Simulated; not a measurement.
Relaxation of AlBH₆O₃ (11 atoms, charge 0, multiplicity 1), to a largest force component of 0.03 eV/Å in at most 50 steps.

Level of theory: RHF/def2-SVP.

```xyz
11
Properties=species:S:1:pos:R:3
B -0.046 -0.145 -0.155
H -0.360 -1.013 0.610
O 1.235 0.366 -0.139
H 1.854 -0.129 0.377
O -0.892 0.327 -1.088
H -1.796 0.029 -1.009
O -0.559 1.069 2.102
Al 0.869 2.012 1.896
H 2.260 1.421 2.350
H 0.654 3.528 1.545
H -0.627 0.103 2.102
```

Question: Where does it end, and by what steps?

Answer: It did not converge within its limit. The force dipped under the threshold on the way, but the program's further checks kept it going. After 49 steps the energy has fallen by 0.681 eV; H2 moved furthest, 1.64 Å. Joined: O3–Al8 (2.64 → 2.06 Å).

| step | energy less start (eV) | largest force component (eV/Å) | accepted |
| --- | --- | --- | --- |
| 0 | 0.0000 | 1.746 | yes |
| 2 | -0.3011 | 1.501 | yes |
| 4 | -0.4988 | 1.736 | yes |
| 6 | -0.6077 | 0.612 | yes |
| 8 | -0.6244 | 0.148 | yes |
| 10 | -0.6288 | 0.150 | yes |
| 12 | -0.6324 | 0.064 | yes |
| 14 | -0.6337 | 0.145 | yes |
| 16 | -0.6346 | 0.080 | yes |
| 18 | -0.6350 | 0.022 | yes |
| 20 | -0.6356 | 0.022 | yes |
| 22 | -0.6327 | 0.798 | no |
| 24 | -0.6394 | 0.220 | yes |
| 26 | -0.6475 | 0.220 | yes |
| 28 | -0.6219 | 1.575 | no |
| 30 | -0.6646 | 0.100 | yes |
| 32 | -0.6640 | 0.581 | no |
| 34 | -0.6708 | 0.166 | yes |
| 36 | -0.6733 | 0.142 | yes |
| 38 | -0.6692 | 0.723 | no |
| 40 | -0.6766 | 0.155 | yes |
| 42 | -0.6770 | 0.107 | no |
| 44 | -0.6785 | 0.116 | yes |
| 46 | -0.6796 | 0.067 | yes |
| 48 | -0.6804 | 0.061 | yes |
| 49 | -0.6807 | 0.038 | yes |

```xyz
11
Properties=species:S:1:pos:R:3
B 0.030 -0.227 -0.416
H 0.229 -1.307 -0.893
O 1.055 0.402 0.269
H 1.871 -0.079 0.312
O -1.113 0.444 -0.519
H -1.810 0.003 -0.978
O -0.347 0.927 2.712
Al 0.917 1.712 1.850
H 2.390 1.373 2.355
H 0.615 3.117 1.174
H -1.246 1.203 2.726
```

Time of the run: 49 s on 2 threads of Arm Neoverse V2 (shared host), peak memory 0.2 GiB.
